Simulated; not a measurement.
Reactions of CH$_{6}$O$_{3}$Si$_{2}$ (`O[Si]1(O[SiH3])CO1`).

Gas-phase electronic energies from the program, PBE0-D4/def2-TZVP geometries. CBS: MP2 limit from def2 TZ/QZ plus the TZ coupled-cluster correction, frozen cores. This one scheme is used for every species. def2 core potentials past Kr. For Sn outer-core shells are correlated without core-valence functions, which leaves a few kJ/mol of doubt a bond. One conformer a species, not always the lowest.

Task: Order these by ΔE at CCSD(T)/CBS, lowest first. (An estimate is asked.)
A. `O[Si]1(O[SiH3])CO1` + `[SH][SnH3]` → `[SiH3][SnH2][SH]` + `O[Si]1(O)CO1`
B. `O[Si]1(O[SiH3])CO1` + `[CH3][AlH][Cl]` → `[CH3][Al]([SiH3])[Cl]` + `O[Si]1(O)CO1`
C. `O[Si]1(O[SiH3])CO1` + `COCS` → `COCS[SiH3]` + `O[Si]1(O)CO1`
D. `O[Si]1(O[SiH3])CO1` + `F[CH2][AlH2]` → `F[CH]([AlH2])[SiH3]` + `O[Si]1(O)CO1`
E. `O[Si]1(O[SiH3])CO1` + `OB(F)F` → `O[Si]1(O)CO1` + `FB(F)O[SiH3]`
F. `O[Si]1(O[SiH3])CO1` + `O[Si@@H](Cl)N[Si@@H](O)Cl` → `[SiH3]O[Si]1(Cl)CO1` + `O[SiH](O)N[SiH](O)Cl`

Result: F (+0.7 kcal/mol), E (+3.9 kcal/mol), C (+10.9 kcal/mol), A (+16.7 kcal/mol), B (+22.7 kcal/mol), D (+26.3 kcal/mol).

Largest T1 diagnostic: 0.013, for `[SiH3][SnH2][SH]`.

Wall times of runs on species here: PBE0-D4/def2-TZVP vibrational analysis (9 runs), 20 s to 5.4 min each. They ran on 2 to 4 threads of various AMD EPYC, Arm Neoverse and Intel Xeon processors (where recorded). Some shared hosts; development build.
